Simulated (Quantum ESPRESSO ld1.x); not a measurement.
Input file for ld1.x (Quantum ESPRESSO 7.5):

```
 &input
    zed=98.0,
    iswitch=1,
    rel=2,
    dft='PBESOL',
    config='[Rn] 5f10 7s0 6d0 7p0 6f0',
    rel_dist='energy',
    verbosity='high',
    lsmall=.true.,
    prefix='ld1',
    max_out_wfc=37,
    file_charge='ld1.rho',
 /
```

Command: `OMP_NUM_THREADS=1 ld1.x < ld1.in > ld1.out`

It prints (banner and zero overlaps left out):

```
     Program LD1 v.7.5 starts

     --------------------------- All-electron run ----------------------------

     dirac relativistic calculation

     atomic number is 98.00
     dft =PBESOL   lsd =0 sic =0 latt =0  beta=0.20 tr2=1.0E-14
     Exchange-correlation= PBESOL
                           (   1   4  10   8   0   0   0)
     mesh =2149 r(mesh) =  99.38811 a.u. xmin = -8.00 dx = 0.00800
     1 Ry =  13.60569312 eV, c = 137.03599908

     n l j   nl                  e(Ry)          e(Ha)          e(eV)
     Spin orbit split results
     1 0 0.5 1S 1( 2.00)   -9953.562363898   -4976.781181949-135425.1150038
     2 0 0.5 2S 1( 2.00)   -1905.624003993    -952.812001997 -25927.3354061
     2 1 0.5 2P 1( 2.00)   -1840.367605406    -920.183802703 -25039.4768727
     2 1 1.5 2P 1( 4.00)   -1452.980979843    -726.490489922 -19768.8133253
     3 0 0.5 3S 1( 2.00)    -491.200183638    -245.600091819  -6683.1189605
     3 1 0.5 3P 1( 2.00)    -461.702304240    -230.851152120  -6281.7798657
     3 1 1.5 3P 1( 4.00)    -370.954951770    -185.477475885  -5047.0992362
     4 0 0.5 4S 1( 2.00)    -130.299223000     -65.149611500  -1772.8112423
     4 1 0.5 4P 1( 2.00)    -116.802158328     -58.401079164  -1589.1743223
     4 1 1.5 4P 1( 4.00)     -92.389086291     -46.194543146  -1257.0175560
     3 2 1.5 3D 1( 4.00)    -325.765529840    -162.882764920  -4432.2658291
     3 2 2.5 3D 1( 6.00)    -308.087451680    -154.043725840  -4191.7433226
     5 0 0.5 5S 1( 2.00)     -30.436206433     -15.218103217   -414.1056846
     5 1 0.5 5P 1( 2.00)     -24.958159516     -12.479079758   -339.5730593
     5 1 1.5 5P 1( 4.00)     -18.743774662      -9.371887331   -255.0220460
     4 2 1.5 4D 1( 4.00)     -71.389223099     -35.694611550   -971.2998618
     4 2 2.5 4D 1( 6.00)     -67.015171445     -33.507585723   -911.7878573
     6 0 0.5 6S 1( 2.00)      -5.162685832      -2.581342916    -70.2419191
     5 2 1.5 5D 1( 4.00)     -10.813799921      -5.406899960   -147.1292432
     5 2 2.5 5D 1( 6.00)      -9.893115112      -4.946557556   -134.6026882
     4 3 2.5 4F 1( 6.00)     -39.338550285     -19.669275142   -535.2282431
     4 3 3.5 4F 1( 8.00)     -38.139776072     -19.069888036   -518.9180890
     6 1 0.5 6P 1( 2.00)      -3.559942241      -1.779971121    -48.4354817
     6 1 1.5 6P 1( 4.00)      -2.603309104      -1.301654552    -35.4198248
     5 3 2.5 5F 1( 6.00)      -1.387899219      -0.693949609    -18.8833309
     5 3 3.5 5F 1( 4.00)      -1.268872234      -0.634436117    -17.2638862
     7 0 0.5 7S 1( 0.00)      -1.118193614      -0.559096807    -15.2137992
     6 2 1.5 6D 1( 0.00)      -0.992912020      -0.496456010    -13.5092562
     6 2 2.5 6D 1( 0.00)      -0.936441702      -0.468220851    -12.7409384
     7 1 0.5 7P 1( 0.00)      -0.808652427      -0.404326213    -11.0022768
     7 1 1.5 7P 1( 0.00)      -0.691573147      -0.345786573     -9.4093320
     6 3 2.5 6F 1( 0.00)      -0.288062674      -0.144031337     -3.9192923
     6 3 3.5 6F 1( 0.00)      -0.286578315      -0.143289158     -3.8990966
     Averaged results
     1 0     1S 1( 2.00)   -9953.562363898   -4976.781181949-135425.1150038
     2 0     2S 1( 2.00)   -1905.624003993    -952.812001997 -25927.3354061
     2 1     2P 1( 6.00)   -1582.109855031    -791.054927515 -21525.7011744
     3 0     3S 1( 2.00)    -491.200183638    -245.600091819  -6683.1189605
     3 1     3P 1( 6.00)    -401.204069260    -200.602034630  -5458.6594461
     4 0     4S 1( 2.00)    -130.299223000     -65.149611500  -1772.8112423
     4 1     4P 1( 6.00)    -100.526776970     -50.263388485  -1367.7364781
     3 2     3D 1(10.00)    -315.158682944    -157.579341472  -4287.9523252
     5 0     5S 1( 2.00)     -30.436206433     -15.218103217   -414.1056846
     5 1     5P 1( 6.00)     -20.815236280     -10.407618140   -283.2057171
     4 2     4D 1(10.00)     -68.764792107     -34.382396053   -935.5926591
     6 0     6S 1( 2.00)      -5.162685832      -2.581342916    -70.2419191
     5 2     5D 1(10.00)     -10.261389035      -5.130694518   -139.6133102
     4 3     4F 1(14.00)     -38.653536449     -19.326768224   -525.9081550
     6 1     6P 1( 6.00)      -2.922186816      -1.461093408    -39.7583771
     5 3     5F 1(10.00)      -1.319883799      -0.659941899    -17.9579339
     7 0     7S 1( 0.00)      -1.118193614      -0.559096807    -15.2137992
     6 2     6D 1( 0.00)      -0.959029829      -0.479514915    -13.0482656
     7 1     7P 1( 0.00)      -0.730599573      -0.365299787     -9.9403136
     6 3     6F 1( 0.00)      -0.287214469      -0.143607235     -3.9077519

     final scf error:  2.4E-15 reached in  39 iterations

     Etot =  -66201.475784 Ry,  -33100.737892 Ha, -900716.963805 eV

     Ekin =   84558.637456 Ry,   42279.318728 Ha, 1150478.872132 eV
     Encl = -174061.461917 Ry,  -87030.730959 Ha,-2368226.835383 eV
     Eh   =   24364.645888 Ry,   12182.322944 Ha,  331497.895007 eV
     Exc  =   -1063.297212 Ry,    -531.648606 Ha,  -14466.895561 eV

     normalization and overlap integrals

     s(1S/1S) =  1.000000  <r> =   0.0124  <r2> =    0.0002  r(max) =   0.0072
     LC norm =  0.85150604 + SC norm =  0.14849396 =  1.00000000
     s(2S/2S) =  1.000000  <r> =   0.0511  <r2> =    0.0032  r(max) =   0.0438
     LC norm =  0.96456247 + SC norm =  0.03543753 =  1.00000000
     s(2P/2P) =  1.000000  <r> =   0.0410  <r2> =    0.0022  r(max) =   0.0315
     LC norm =  0.96444508 + SC norm =  0.03555492 =  1.00000000
     s(2P/2P) =  1.000000  <r> =   0.0521  <r2> =    0.0033  r(max) =   0.0404
     LC norm =  0.97080490 + SC norm =  0.02919510 =  1.00000000
     s(3S/3S) =  1.000000  <r> =   0.1335  <r2> =    0.0206  r(max) =   0.1248
     LC norm =  0.98773420 + SC norm =  0.01226580 =  1.00000000
     s(3P/3P) =  1.000000  <r> =   0.1249  <r2> =    0.0184  r(max) =   0.1152
     LC norm =  0.98778311 + SC norm =  0.01221689 =  1.00000000
     s(3P/3P) =  1.000000  <r> =   0.1448  <r2> =    0.0244  r(max) =   0.1341
     LC norm =  0.98966402 + SC norm =  0.01033598 =  1.00000000
     s(4S/4S) =  1.000000  <r> =   0.2884  <r2> =    0.0941  r(max) =   0.2756
     LC norm =  0.99543765 + SC norm =  0.00456235 =  1.00000000
     s(4P/4P) =  1.000000  <r> =   0.2858  <r2> =    0.0932  r(max) =   0.2712
     LC norm =  0.99554488 + SC norm =  0.00445512 =  1.00000000
     s(4P/4P) =  1.000000  <r> =   0.3241  <r2> =    0.1193  r(max) =   0.3082
     LC norm =  0.99627011 + SC norm =  0.00372989 =  1.00000000
     s(3D/3D) =  1.000000  <r> =   0.1244  <r2> =    0.0182  r(max) =   0.1030
     LC norm =  0.98976558 + SC norm =  0.01023442 =  1.00000000
     s(3D/3D) =  1.000000  <r> =   0.1301  <r2> =    0.0197  r(max) =   0.1072
     LC norm =  0.99021398 + SC norm =  0.00978602 =  1.00000000
     s(5S/5S) =  1.000000  <r> =   0.5894  <r2> =    0.3887  r(max) =   0.5661
     LC norm =  0.99843951 + SC norm =  0.00156049 =  1.00000000
     s(5P/5P) =  1.000000  <r> =   0.6088  <r2> =    0.4165  r(max) =   0.5752
     LC norm =  0.99854416 + SC norm =  0.00145584 =  1.00000000
     s(5P/5P) =  1.000000  <r> =   0.6898  <r2> =    0.5344  r(max) =   0.6486
     LC norm =  0.99881358 + SC norm =  0.00118642 =  1.00000000
     s(4D/4D) =  1.000000  <r> =   0.3183  <r2> =    0.1167  r(max) =   0.2961
     LC norm =  0.99648432 + SC norm =  0.00351568 =  1.00000000
     s(4D/4D) =  1.000000  <r> =   0.3294  <r2> =    0.1247  r(max) =   0.3058
     LC norm =  0.99665247 + SC norm =  0.00334753 =  1.00000000
     s(6S/6S) =  1.000000  <r> =   1.3049  <r2> =    1.9045  r(max) =   1.1913
     LC norm =  0.99962668 + SC norm =  0.00037332 =  1.00000000
     s(5D/5D) =  1.000000  <r> =   0.7585  <r2> =    0.6538  r(max) =   0.6914
     LC norm =  0.99902706 + SC norm =  0.00097294 =  1.00000000
     s(5D/5D) =  1.000000  <r> =   0.7866  <r2> =    0.7032  r(max) =   0.7139
     LC norm =  0.99908659 + SC norm =  0.00091341 =  1.00000000
     s(4F/4F) =  1.000000  <r> =   0.3132  <r2> =    0.1142  r(max) =   0.2564
     LC norm =  0.99699399 + SC norm =  0.00300601 =  1.00000000
     s(4F/4F) =  1.000000  <r> =   0.3185  <r2> =    0.1180  r(max) =   0.2605
     LC norm =  0.99706319 + SC norm =  0.00293681 =  1.00000000
     s(6P/6P) =  1.000000  <r> =   1.4573  <r2> =    2.3912  r(max) =   1.2905
     LC norm =  0.99970397 + SC norm =  0.00029603 =  1.00000000
     s(6P/6P) =  1.000000  <r> =   1.7229  <r2> =    3.3455  r(max) =   1.5144
     LC norm =  0.99979105 + SC norm =  0.00020895 =  1.00000000
     s(5F/5F) =  1.000000  <r> =   1.1672  <r2> =    1.6855  r(max) =   0.8651
     LC norm =  0.99954041 + SC norm =  0.00045959 =  1.00000000
     s(5F/5F) =  1.000000  <r> =   1.2107  <r2> =    1.8260  r(max) =   0.8861
     LC norm =  0.99956628 + SC norm =  0.00043372 =  1.00000000
     s(7S/7S) =  1.000000  <r> =   3.3005  <r2> =   12.1478  r(max) =   2.9418
     LC norm =  0.99994202 + SC norm =  0.00005798 =  1.00000000
     s(6D/6D) =  1.000000  <r> =   2.5993  <r2> =    7.8197  r(max) =   2.0855
     LC norm =  0.99991501 + SC norm =  0.00008499 =  1.00000000
     s(6D/6D) =  1.000000  <r> =   2.7335  <r2> =    8.6371  r(max) =   2.2057
     LC norm =  0.99992409 + SC norm =  0.00007591 =  1.00000000
     s(7P/7P) =  1.000000  <r> =   3.9404  <r2> =   17.3451  r(max) =   3.5361
     LC norm =  0.99995911 + SC norm =  0.00004089 =  1.00000000
     s(7P/7P) =  1.000000  <r> =   4.4957  <r2> =   22.5427  r(max) =   4.0838
     LC norm =  0.99996694 + SC norm =  0.00003306 =  1.00000000
     s(6F/6F) =  1.000000  <r> =   7.2014  <r2> =   58.8850  r(max) =   6.1413
     LC norm =  0.99998966 + SC norm =  0.00001034 =  1.00000000
     s(6F/6F) =  1.000000  <r> =   7.2652  <r2> =   59.8950  r(max) =   6.1906
     LC norm =  0.99998922 + SC norm =  0.00001078 =  1.00000000

     LC charge = 95.11883324 + SC charge =  0.88116676 = 96.00000000

     ------------------------ End of All-electron run ------------------------
```

Run on one thread of a shared host, so times are rough (Intel(R) Xeon(R) Processor @ 2.60GHz): 0.86 s of CPU time, 1.7 s wall, 39 iterations on 2149 mesh points.
